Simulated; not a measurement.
Species: H4GeN2, SMILES `[NH2][Ge][NH2]` (charge 0, multiplicity 3).

Problem. Give a relaxed geometry from PBE0-D3(BJ)/def2-TZVP.

Solution. Several could match; the one computed here: the end point of this relaxation (other conformers can exist; outside a Z-matrix the atoms follow the SMILES, hydrogens last).
Cartesian coordinates (Å) in one orientation:
```xyz
7

N     -1.566    -0.026    -0.231
Ge     0.001    -0.017     0.783
N      1.566     0.035    -0.233
H     -2.154     0.781    -0.061
H     -2.121    -0.862    -0.096
H      2.121     0.865    -0.064
H      2.154    -0.778    -0.098
```
